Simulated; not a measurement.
Geometry (Å), basis def2-TZVPD:
```xyz
3

Cl     0.00000     0.00000    -1.61347
B      0.00000     0.00000     0.00000
Cl     0.00000     0.00000     1.61347
```

Output of a run of the program:

```
WARN dft: RAYON_NUM_THREADS=1 ignored (pool sized by the plan → 1); use --threads N
Functional definition: B97M-V
integrals: 0.05 GiB planned
725 factors; their error is unknown
mean field: 0.41 GiB planned
mean field evaluation 1: about -25706.8703 eV, gradient 3.2e1 eV
mean field evaluation 2: about -25706.1766 eV, gradient 3.5e1 eV
mean field evaluation 4: about -25709.2179 eV, gradient 1.0e0 eV
mean field evaluation 8: about -25709.2139 eV, gradient 5.9e-2 eV
mean field evaluation 16: about -25709.2139 eV, gradient 2.6e-6 eV
mean field -25709.21388533 eV, -944.7961839549 hartree, gradient 2.6e-6 eV, S^2 0.000000; 0 other end points of the search recorded, 0 dependent functions left out
the calculation of the forces begins
reference -25709.21394962 eV, -944.7961863173 hartree; 19, 19 occupied and 110, 110 virtual orbitals, 725 factors
Total energy: -25709.21394962 eV, -944.7961863173 hartree
Atom 0 at    -0.000000    -0.000000    -1.613472 Å, force    -0.000000    -0.000000     0.253312 eV/Å
Atom 1 at     0.000000     0.000000     0.000000 Å, force    -0.000000     0.000000     0.000000 eV/Å
Atom 2 at     0.000000     0.000000     1.613472 Å, force    -0.000000    -0.000000    -0.253312 eV/Å
Dipole moment:     0.000000     0.000000    -0.000000 e Å
```

Question: Write an input that produces this run.

Answer: One answer among several that fit: 
Input:
```yaml
crystal:
  periodic: [false, false, false]
  atoms:
    - {symbol: Cl, position_ang: [-0.00000000, -0.00000000, -1.61347186]}
    - {symbol: B, position_ang: [0.00000000, 0.00000000, 0.00000000]}
    - {symbol: Cl, position_ang: [0.00000000, 0.00000000, 1.61347186]}
basis:
  gaussian:
    orbitals: def2-TZVPD
hamiltonian:
  xc: {name: B97M-V}
total_charge: 1
output: {forces: true}
```
